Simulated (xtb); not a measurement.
The xtb input:
```
$ xtb mol.xyz --gfn 1 --chrg -1 --alpb hexane --json

# file mol.xyz
23

C      2.29618440    -1.76606014    -0.47763372
N      0.91914744    -1.41160923    -0.34858901
Si     0.36712297     0.10767999    -0.00712792
C      0.96323174     1.60038230    -1.08888956
C      0.64355278     0.83646948     1.78734513
N     -1.38004612     0.07099562    -0.26720564
C     -2.13866191     1.23304123     0.05475740
C     -2.04811734    -1.12876322     0.11965152
H      2.36682378    -2.78863450    -0.87933118
H      2.87310816    -1.11234416    -1.15891742
H      2.84506939    -1.76258222     0.48383413
H      2.02839579     1.47636324    -1.27434198
H      0.83170217     2.58144812    -0.63537066
H      0.46877905     1.60895134    -2.05679259
H      1.70425429     0.94893872     2.00778353
H      0.23421134     0.15389324     2.53105988
H      0.17454430     1.80750688     1.94527015
H     -2.34818346     1.33069090     1.13959641
H     -1.60315891     2.12202650    -0.26908459
H     -3.11537615     1.21085083    -0.45706184
H     -2.29316955    -1.14988648     1.19928929
H     -2.99394630    -1.24538605    -0.43303819
H     -1.38362305    -1.95547870    -0.10392647
```

**Question.** Estimate the total energy that GFN1-xTB with ALPB(hexane) (xtb 6.7.1) returns for this input.

**Answer.** -27.1771 Eh

**Question.** Estimate the HOMO-LUMO gap that GFN1-xTB with ALPB(hexane) returns for this input.

**Answer.** 5.11 eV

**Question.** Predict the partial charges in atom order from GFN1-xTB with ALPB(hexane).

**Answer.** C1 0.11, N2 -0.58, Si3 0.24, C4 -0.20, C5 -0.20, N6 -0.37, C7 0.07, C8 0.07, H9 -0.04, H10 -0.03, H11 -0.03, H12 0.01, H13 0.00, H14 0.01, H15 0.00, H16 0.00, H17 0.00, H18 -0.01, H19 0.01, H20 -0.02, H21 -0.02, H22 -0.03, H23 0.02
